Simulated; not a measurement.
Other settings, tried on Be porphine (C₂₀H₁₂BeN₄).

```yaml
crystal:
  periodic: [false, false, false]
  atoms:
    - {symbol: C, position_ang: [4.248062, 0.166114, 0.001494]}
    - {symbol: C, position_ang: [3.975425, 1.507289, -0.000389]}
    - {symbol: C, position_ang: [2.537054, 1.625844, -0.000064]}
    - {symbol: C, position_ang: [1.885523, 2.850868, 0.000246]}
    - {symbol: C, position_ang: [0.503367, 2.972680, 0.002015]}
    - {symbol: C, position_ang: [-0.167299, 4.250672, 0.003061]}
    - {symbol: C, position_ang: [-1.508442, 3.977943, 0.003862]}
    - {symbol: C, position_ang: [-1.627138, 2.539477, 0.003066]}
    - {symbol: C, position_ang: [-2.852154, 1.887862, 0.001968]}
    - {symbol: C, position_ang: [-2.974228, 0.505679, 0.000327]}
    - {symbol: C, position_ang: [-4.252232, -0.165086, -0.001150]}
    - {symbol: C, position_ang: [-3.979736, -1.506316, -0.002103]}
    - {symbol: C, position_ang: [-2.541324, -1.624884, -0.000828]}
    - {symbol: C, position_ang: [-1.889641, -2.849836, 0.000491]}
    - {symbol: C, position_ang: [-0.507461, -2.971554, 0.003800]}
    - {symbol: C, position_ang: [0.163336, -4.249477, 0.006553]}
    - {symbol: C, position_ang: [1.504543, -3.976883, 0.008835]}
    - {symbol: C, position_ang: [1.623255, -2.538526, 0.007111]}
    - {symbol: C, position_ang: [2.848252, -1.886889, 0.006202]}
    - {symbol: C, position_ang: [2.970153, -0.504743, 0.002866]}
    - {symbol: N, position_ang: [1.909194, 0.388871, 0.001520]}
    - {symbol: N, position_ang: [0.386289, -1.910594, 0.004530]}
    - {symbol: N, position_ang: [-1.913382, -0.388011, 0.000430]}
    - {symbol: N, position_ang: [-0.390181, 1.911742, 0.002364]}
    - {symbol: H, position_ang: [5.218857, -0.343777, 0.002411]}
    - {symbol: H, position_ang: [4.670120, 2.355745, -0.001377]}
    - {symbol: H, position_ang: [2.492124, 3.766678, -0.000535]}
    - {symbol: H, position_ang: [0.342646, 5.221463, 0.003160]}
    - {symbol: H, position_ang: [-2.356872, 4.672649, 0.004770]}
    - {symbol: H, position_ang: [-3.767935, 2.494519, 0.002009]}
    - {symbol: H, position_ang: [-5.223002, 0.344877, -0.001304]}
    - {symbol: H, position_ang: [-4.674452, -2.354786, -0.003136]}
    - {symbol: H, position_ang: [-2.495986, -3.765848, -0.000522]}
    - {symbol: H, position_ang: [-0.346633, -5.220250, 0.006575]}
    - {symbol: H, position_ang: [2.352983, -4.671610, 0.011044]}
    - {symbol: H, position_ang: [3.764153, -2.493377, 0.007694]}
    - {symbol: Be, position_ang: [-0.001340, 0.000177, 0.002203]}
basis:
  gaussian: {orbitals: 6-31G}
hamiltonian: {xc: {name: PBE0-DH}}
scf: {omitted_lower_state_checks: [starts]}
output: {forces: true}
```

```sh
$ dft run in.yaml --threads 2 --pin off --events-out ev --progress --plain --max-ram 22528MiB --backend cuda --devices 0, --max-vram 18GiB
```

Shortened log:

```
Functional definition: PBE0-DH
3577 factors; integrals over basis functions are off by at most 2.3e-4 eV
mean field evaluation 1: about -27231.6707 eV, gradient 5.9e1 eV
mean field evaluation 2: about -27233.6494 eV, gradient 5.8e1 eV
mean field evaluation 4: about -27242.1250 eV, gradient 1.5e1 eV
mean field evaluation 8: about -27242.6599 eV, gradient 9.0e-1 eV
mean field evaluation 16: about -27242.6622 eV, gradient 1.1e-3 eV
mean field -27242.66216811 eV, -1001.1493689383 hartree, gradient 2.5e-6 eV, S^2 0.000000; 0 other end points of the search recorded, 0 dependent functions left out
24 core orbitals not correlated: weight in the atoms' cores, before any rotation towards them, 1.000 or more for the frozen orbitals, at most 0.000 for the correlated occupied ones
reference -27242.66219185 eV, -1001.1493698107 hartree; 58, 58 occupied and 167, 167 virtual orbitals, 3577 factors
second order -78.95954528 eV of doubles, -0.00000000 eV of singles
Total energy: -27252.53213501 eV, -1001.5120835318 hartree
Atom 0 at     4.248062     0.166114     0.001494 Å, force     0.169917     0.144846     0.000845 eV/Å
Atom 1 at     3.975425     1.507289    -0.000389 Å, force     0.214067    -0.070372     0.000385 eV/Å
Atom 2 at     2.537054     1.625844    -0.000064 Å, force    -0.174571     0.825508    -0.000207 eV/Å
Atom 3 at     1.885523     2.850868     0.000246 Å, force    -0.051759    -0.078617     0.000266 eV/Å
Atom 4 at     0.503367     2.972680     0.002015 Å, force     0.830219     0.162625    -0.001438 eV/Å
Atom 5 at    -0.167299     4.250672     0.003061 Å, force    -0.147724     0.167732     0.000527 eV/Å
Atom 6 at    -1.508442     3.977943     0.003862 Å, force     0.065983     0.214117    -0.000095 eV/Å
Atom 7 at    -1.627138     2.539477     0.003066 Å, force    -0.824355    -0.171956     0.000065 eV/Å
Atom 8 at    -2.852154     1.887862     0.001968 Å, force     0.076235    -0.051637    -0.000226 eV/Å
Atom 9 at    -2.974228     0.505679     0.000327 Å, force    -0.160779     0.827834     0.001623 eV/Å
Atom 10 at    -4.252232    -0.165086    -0.001150 Å, force    -0.170613    -0.145558    -0.000990 eV/Å
Atom 11 at    -3.979736    -1.506316    -0.002103 Å, force    -0.213063     0.071315     0.000130 eV/Å
Atom 12 at    -2.541324    -1.624884    -0.000828 Å, force     0.174895    -0.825856     0.000159 eV/Å
Atom 13 at    -1.889641    -2.849836     0.000491 Å, force     0.053265     0.076328     0.001151 eV/Å
Atom 14 at    -0.507461    -2.971554     0.003800 Å, force    -0.825012    -0.160143    -0.001749 eV/Å
Atom 15 at     0.163336    -4.249477     0.006553 Å, force     0.146655    -0.169187     0.000286 eV/Å
Atom 16 at     1.504543    -3.976883     0.008835 Å, force    -0.068956    -0.214779    -0.000383 eV/Å
Atom 17 at     1.623255    -2.538526     0.007111 Å, force     0.822669     0.175315    -0.000319 eV/Å
Atom 18 at     2.848252    -1.886889     0.006202 Å, force    -0.075982     0.050942    -0.000731 eV/Å
Atom 19 at     2.970153    -0.504743     0.002866 Å, force     0.161379    -0.826781     0.002581 eV/Å
Atom 20 at     1.909194     0.388871     0.001520 Å, force     0.109873     0.023894     0.000441 eV/Å
Atom 21 at     0.386289    -1.910594     0.004530 Å, force     0.023913    -0.110876    -0.000330 eV/Å
Atom 22 at    -1.913382    -0.388011     0.000430 Å, force    -0.109137    -0.023923    -0.000224 eV/Å
Atom 23 at    -0.390181     1.911742     0.002364 Å, force    -0.023399     0.106989     0.000258 eV/Å
Atom 24 at     5.218857    -0.343777     0.002411 Å, force    -0.618490     0.336229    -0.001089 eV/Å
Atom 25 at     4.670120     2.355745    -0.001377 Å, force    -0.438923    -0.551565     0.000063 eV/Å
Atom 26 at     2.492124     3.766678    -0.000535 Å, force    -0.335816    -0.506481     0.000547 eV/Å
Atom 27 at     0.342646     5.221463     0.003160 Å, force    -0.336863    -0.619308    -0.000168 eV/Å
Atom 28 at    -2.356872     4.672649     0.004770 Å, force     0.550840    -0.438552    -0.000823 eV/Å
Atom 29 at    -3.767935     2.494519     0.002009 Å, force     0.506376    -0.335737     0.000384 eV/Å
Atom 30 at    -5.223002     0.344877    -0.001304 Å, force     0.618762    -0.336309    -0.000132 eV/Å
Atom 31 at    -4.674452    -2.354786    -0.003136 Å, force     0.439185     0.552481     0.000462 eV/Å
Atom 32 at    -2.495986    -3.765848    -0.000522 Å, force     0.335325     0.507758     0.000966 eV/Å
Atom 33 at    -0.346633    -5.220250     0.006575 Å, force     0.336781     0.618896     0.000073 eV/Å
Atom 34 at     2.352983    -4.671610     0.011044 Å, force    -0.551891     0.438851    -0.001227 eV/Å
Atom 35 at     3.764153    -2.493377     0.007694 Å, force    -0.507176     0.335254    -0.000700 eV/Å
Atom 36 at    -0.001340     0.000177     0.002203 Å, force    -0.001833     0.000721    -0.000379 eV/Å
Dipole moment:     0.000444    -0.000104     0.000313 e Å
Checks for a lower state left out: starts
```

It took 14 s on 2 threads of AMD EPYC 7R13 on a shared host and a share (18 GiB) of an NVIDIA H100 80GB HBM3, peak host memory 2.4 GiB.

Correlated methods freeze 24 core orbitals.
